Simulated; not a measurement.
The numbers below are computed, except where a source is named.
Ionisation ladder of iridium, from Ir XLV to Ir LXVI. Each ion is in the ground configuration listed by NIST, and IE = E(next ion) - E(this ion). Level of theory: Dirac Kohn-Sham, PBE, spin-unpolarised, spherical densities, point nucleus; open shells are shared between the two j in proportion to 2j + 1 (a radial shooting solver on a logarithmic mesh with Libxc functionals).

species        configuration  E (hartree)  IE, Delta-SCF (eV)  IE, NIST (eV)       kind  error (eV)
Ir XLV     [Ar] 3d10 4s2 4p3  -16550.8707              2303.7           2258     theory       +45.7
Ir XLVI    [Ar] 3d10 4s2 4p2  -16466.2095              2363.3           2435     theory       -71.7
Ir XLVII   [Ar] 3d10 4s2 4p1  -16379.3606              2422.9           2500     theory       -77.1
Ir XLVIII      [Ar] 3d10 4s2  -16290.3195              2671.2           2656     theory       +15.2
Ir XLIX        [Ar] 3d10 4s1  -16192.1555              2733.1           2720  semi-emp.       +12.7
Ir L               [Ar] 3d10  -16091.7177              4574.4           4540     theory       +34.4
Ir LI               [Ar] 3d9  -15923.6102              4711.2           4668     theory       +43.2
Ir LII              [Ar] 3d8  -15750.4759              4849.5           4806     theory       +43.5
Ir LIII             [Ar] 3d7  -15572.2603              4989.2           4952     theory       +37.2
Ir LIV              [Ar] 3d6  -15388.9101              5130.4           5092     theory       +38.4
Ir LV               [Ar] 3d5  -15200.3722              5272.9           5229     theory       +43.9
Ir LVI              [Ar] 3d4  -15006.5950              5416.9           5466     theory       -49.1
Ir LVII             [Ar] 3d3  -14807.5277              5562.2           5609     theory       -46.8
Ir LVIII            [Ar] 3d2  -14603.1207              5708.8           5765     theory       -56.2
Ir LIX              [Ar] 3d1  -14393.3260              5856.7           5910     theory       -53.3
Ir LX                   [Ar]  -14178.0976              6470.0           6315     theory      +155.0
Ir LXI          [Ne] 3s2 3p5  -13940.3308              6602.8           6441     theory      +161.8
Ir LXII         [Ne] 3s2 3p4  -13697.6831              6736.0           6580     theory      +156.0
Ir LXIII        [Ne] 3s2 3p3  -13450.1379              6869.6           6708     theory      +161.6
Ir LXIV         [Ne] 3s2 3p2  -13197.6839              7003.3           7274     theory      -270.7
Ir LXV          [Ne] 3s2 3p1  -12940.3172              7136.8           7421     theory      -284.2
Ir LXVI             [Ne] 3s2  -12678.0445              7741.3           7710     theory       +31.3

Reference values: NIST Atomic Spectra Database (exp. = measured, semi-emp. = semi-empirical, theory = theoretical value adopted there). Errors are taken from the NIST values before rounding. The ionisation energy per charge of the ion left behind rises most, in proportion, at Ir L ([Ar] 3d10), from 55.777 to 91.489 eV. Spin polarisation and multiplet splitting are left out, so open shells lie too high by an amount that depends on their filling. Sharing an open shell by 2j + 1 raises it above the true ground level by a part of the spin-orbit splitting, which enters the differences from NIST.

Beside tabulated values, note that spin-unpolarised runs miss the spin-polarisation part of the exchange energy of open shells.

Cost: 23 timed runs behind this took 0.04 to 0.1 s of wall time each (median 0.07 s), on one thread (processor not recorded).
